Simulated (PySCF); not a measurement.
Input of a run (PBE0-D3(BJ)/def2-SVP geometry optimisation, gas phase (PySCF 2.14.0)), started from GFN2-xTB:
```
{"job": {"xc": "PBE0", "basis": "def2-SVP", "d3": "d3bj", "grid": 1, "kind": "geom"}, "charge": 0, "multiplicity": 1}
B     -0.839238     1.170606     0.667292
N     -0.111566     0.155767     0.086248
C      1.327926     0.047269     0.150070
C     -0.691508    -0.935290    -0.662569
H     -2.006430     1.173888     0.562189
H     -0.276920     2.013266     1.256756
H      1.622859    -0.889164     0.636382
H      1.737456     0.880000     0.714639
H      1.760506     0.055290    -0.856487
H     -1.771946    -0.829781    -0.693937
H     -0.307177    -0.946738    -1.688247
H     -0.442765    -1.895798    -0.198364
```

Output (energies in Eh, forces in Eh/bohr):
```
step   0  E = -160.33242273  max force = 0.018954
step   1  E = -160.33448659  max force = 0.001854
step   2  E = -160.33450126  max force = 0.000423
optimisation converged
```

Summarise the run.

The energy falls by 1.3 kcal/mol over 3 energy and gradient evaluations, the largest force component goes from 0.0190 to 4.2e-04 Eh/bohr, and the atoms move by 0.029 Å rms after alignment. Among the bonds, B1–H5 and B1–H6 change most and about equally (+0.038 Å). Bonds longer at the end by more than 0.005 Å: 9 of 11; shorter: 0. Among the angles that change most is C3–N2–C4, from 111.5° to 113.6°. The energy never rose by more than 1e-6 Eh on the way. The first step brought 99 % of the lowering.

What are the final bond lengths?

B1–N2 1.391 Å, N2–C3 1.444 Å, N2–C4 1.444 Å, B1–H5 1.210 Å, B1–H6 1.210 Å, C3–H7 1.105 Å, C3–H8 1.097 Å, C3–H9 1.105 Å, C4–H10 1.097 Å, C4–H11 1.105 Å, C4–H12 1.105 Å. Numbering counts from 1 in the input's order; the species is `BN(C)C`.

The run used 96 basis functions and 18 SCF cycles in all.

No frequency check.

Time and hardware: the PBE0-D3(BJ)/def2-SVP geometry optimisation behind this (12 atoms in its input) took 6.5 s of wall time on one thread of Arm Neoverse V1, with a peak memory of 0.43 GiB. The host was shared, so the time is rough.
